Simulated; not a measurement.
Reactions of `O[SiH](O)[O][GeH3]`.

Calculated with an electronic-structure code (gas phase, PBE0-D4/def2-TZVP geometries, no zero-point term in ΔE). CBS: MP2 limit from def2 TZ/QZ plus the TZ coupled-cluster correction, frozen cores. This one scheme is used for every species. Functionals use def2-TZVPP. No spin–orbit coupling; open shells (•) take unrestricted orbitals. For Ge outer-core shells are correlated without core-valence functions, which leaves a few kJ/mol of doubt a bond. Scalar relativity is left out up to krypton. Each species was taken in one conformer, which may not be the lowest.

| reaction | CCSD(T)/CBS(def2) (kJ/mol) |
| --- | --- |
| `O[SiH](O)[O][GeH3]` + `CO[Si](O)(F)F` → `O[SiH](O)O[Si](O)(F)F` + `C[O][GeH3]` | -7 |
| `O[SiH](O)[O][GeH3]` + H₂ → `O[SiH2][O][GeH3]` + H₂O | 100 |
| `O[SiH](O)[O][GeH3]` + `OO` → `O[SiH2][O][GeH3]` + `OOO` | ? |
| `O[SiH](O)[O][GeH3]` + `CBS` → `CB[S][GeH3]` + `O[SiH](O)O` | ? |
| `O[SiH](O)[O][GeH3]` + H–F → `O[SiH](F)[O][GeH3]` + H₂O | -47 |
| `O[SiH](O)[O][GeH3]` + `CN[SiH2]F` → `C[N]([GeH3])[SiH2]F` + `O[SiH](O)O` | 27 |
| `O[SiH](O)[O][GeH3]` → `[GeH3]`• + `[O][SiH](O)O`• | 483 |

Fill in the missing values. (Estimate.)

The program gave: `O[SiH](O)[O][GeH3]` + `OO` → `O[SiH2][O][GeH3]` + `OOO`: +410.2 kJ/mol; `O[SiH](O)[O][GeH3]` + `CBS` → `CB[S][GeH3]` + `O[SiH](O)O`: -5.7 kJ/mol.

Largest T1 diagnostic: 0.015, for `[O][SiH](O)O`•.

Wall times of runs on species here: PBE0-D4/def2-TZVP vibrational analysis (14 runs), 0.15 s to 3.2 min each. They ran on 2 to 4 threads of various AMD EPYC, Arm Neoverse and Intel Xeon processors (where recorded), plus one NVIDIA H100 GPU for one of the runs. Some shared hosts and GPUs; development build.
